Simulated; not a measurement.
Reactions of CH₇BFNSi, SMILES `NB([SiH3])CF`.

Calculated with an electronic-structure code (gas phase, PBE0-D4/def2-TZVP geometries, no zero-point term in ΔE). CBS: MP2 limit from def2 TZ/QZ plus the TZ coupled-cluster correction, frozen cores. This one scheme is used for every species. Functionals use def2-TZVPP. def2 core potentials past Kr. For Ge, Sb outer-core shells are correlated without core-valence functions, which leaves a few kJ/mol of doubt a bond. Scalar relativity is left out up to krypton. Each species was taken in one conformer, which may not be the lowest.

```tsv
reaction	CCSD/CBS(def2) (eV)	PBE0-D4 (eV)
`NB([SiH3])CF` → `C[SiH](N)BF`	-1.24	-1.07
`NB([SiH3])CF` + `B[CH2][GeH3]` → `BCB(N)[SiH3]` + `F[CH2][GeH3]`	0.32	0.29
`NB([SiH3])CF` + SiH₄ → `NB([SiH3])C[SiH3]` + H–F	-1.01	-0.99
`NB([SiH3])CF` + `[NH2][SbH2]` → `[SiH3][NH][SbH2]` + `NBCF`	-0.80	-0.64
`NB([SiH3])CF` + `[OH][Al]([OH])[Cl]` → `[OH][Al]([Cl])[O][SiH3]` + `NBCF`	-1.33	-1.12
`NB([SiH3])CF` → `C[SiH2]B(N)F`	-2.22	-2.16
`NB([SiH3])CF` → `NBCF` + `[SiH2]`	2.21	2.45
`NB([SiH3])CF` + H₂ → `NBCF` + SiH₄	-0.44	-0.33
`NB([SiH3])CF` + H₂O → `NB(O)CF` + SiH₄	-1.27	-1.19
`NB([SiH3])CF` + GeH₄ → `N[B]([GeH3])CF` + SiH₄	-0.03	0.04
```

(1) Give the CCSD(T)/CBS values in the same order. (Best estimate.)

Largest T1 diagnostic: 0.014, for `[SiH2]`.

## Answers

(1) The calculation gave: -1.21, 0.31, -1.05, -0.77, -1.28, -2.22, 2.28, -0.38, -1.23, -0.02 eV.

Wall times of runs on species here (2 to 15 atoms): PBE0-D4/def2-TZVPP single point (20 runs), 0.05 to 4.1 s each; PBE0-D4/def2-TZVP vibrational analysis (15 runs), 0.15 s to 2.7 min each. They ran on 2 to 4 threads of various AMD EPYC, Arm Neoverse and Intel Xeon processors (where recorded). Some hosts were shared, and the program was a development build.
